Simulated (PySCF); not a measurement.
The aim was a calculation of Br2Sb (SMILES [Br][Sb][Br]), doublet, geometry from GFN2-xTB (the spin is typed, not shown lowest) (all electrons, no relativity) with CASSCF(7,5)/STO-3G run with PySCF.

Input for PySCF:
```python
from pyscf import gto, scf, mcscf
import numpy

mol = gto.M(
    atom='''
Sb    0.74613090    0.51478625    0.40717861
Br   -0.84875546    1.03990910   -1.52640694
Br   -0.23846385   -1.79002621    0.93308954
''',
    basis='sto-3g',
    spin=1,
    verbose=4,
)

mf = scf.ROHF(mol)
mf.kernel()
mc = mcscf.CASSCF(mf, 5, 8)
mc.fix_spin_(ss=0.75)
mc.kernel()
occ = numpy.linalg.eigvalsh(mc.fcisolver.make_rdm1(mc.ci, mc.ncas, mc.nelecas))[::-1]
ss = mc.fcisolver.spin_square(mc.ci, mc.ncas, mc.nelecas)[0]
print('natural occupations', occ.round(4), ' <S^2>', round(ss, 4))
```

It wrote (shortened):

```
ecp = {}

******** <class 'pyscf.scf.rohf.ROHF'> ********
method = ROHF
initial guess = minao
damping factor = 0
level_shift factor = 0
DIIS = <class 'pyscf.scf.diis.CDIIS'>
diis_start_cycle = 1
diis_space = 8
diis_damp = 0
SCF conv_tol = 1e-09
SCF conv_tol_grad = None
SCF max_cycles = 50
direct_scf = True
direct_scf_tol = 1e-13
num. doubly occ = 60  num. singly occ = 1
Set gradient conv threshold to 3.16228e-05
init E= -11314.308920767
  HOMO = -0.585012506775733  LUMO = -0.446204568245768  gap/eV = 3.77716
cycle= 1 E= -11340.7488993657  delta_E= -26.4  |g|= 0.251  |ddm|= 1.81
  HOMO = -0.113893591192788  LUMO = 0.163414012647243  gap/eV = 7.54592
cycle= 2 E= -11340.7791238877  delta_E= -0.0302  |g|= 0.044  |ddm|=  0.5
  HOMO = -0.070690049876576  LUMO = 0.190753680397463  gap/eV = 7.11425
cycle= 3 E= -11340.7825844011  delta_E= -0.00346  |g|= 0.0193  |ddm|= 0.176
  HOMO = -0.0798607415329274  LUMO = 0.187354562945864  gap/eV = 7.27130
cycle= 4 E= -11340.7830277873  delta_E= -0.000443  |g|= 0.00534  |ddm|= 0.055
  HOMO = -0.0794293318626378  LUMO = 0.188359278680882  gap/eV = 7.28690
cycle= 5 E= -11340.7830811189  delta_E= -5.33e-05  |g|= 0.000435  |ddm|= 0.0292
  HOMO = -0.0793806393821558  LUMO = 0.188439656747699  gap/eV = 7.28776
cycle= 6 E= -11340.7830814212  delta_E= -3.02e-07  |g|= 7.72e-05  |ddm|= 0.00178
  HOMO = -0.0793535059360122  LUMO = 0.188447146722322  gap/eV = 7.28723
cycle= 7 E= -11340.7830814282  delta_E= -6.96e-09  |g|= 1.52e-05  |ddm|= 0.000258
  HOMO = -0.0793535405029284  LUMO = 0.188447755009866  gap/eV = 7.28724
cycle= 8 E= -11340.7830814286  delta_E= -4.09e-10  |g|= 3.34e-06  |ddm|= 8.42e-05
  HOMO = -0.0793536226380511  LUMO = 0.188447459895097  gap/eV = 7.28724
Extra cycle  E= -11340.7830814286  delta_E= -9.09e-12  |g|= 1.44e-06  |ddm|= 1.24e-05
converged SCF energy = -11340.7830814286
Traceback (most recent call last):
  File "input.py", line 19, in <module>
  File "site-packages/pyscf/mcscf/mc1step.py", line 870, in kernel
  File "site-packages/pyscf/mcscf/casci.py", line 875, in check_sanity
  File "site-packages/pyscf/mcscf/casci.py", line 825, in ncore
AssertionError
```

Why isn't this the intended calculation, and what should change?

The active electrons leave an odd number for the core. The run stops with an error: `AssertionError`. Mend: 7 active electrons.
```diff
 mf.kernel()
-mc = mcscf.CASSCF(mf, 5, 8)
+mc = mcscf.CASSCF(mf, 5, 7)
 mc.fix_spin_(ss=0.75)
```
The mended run converges to -11340.80155 Eh.
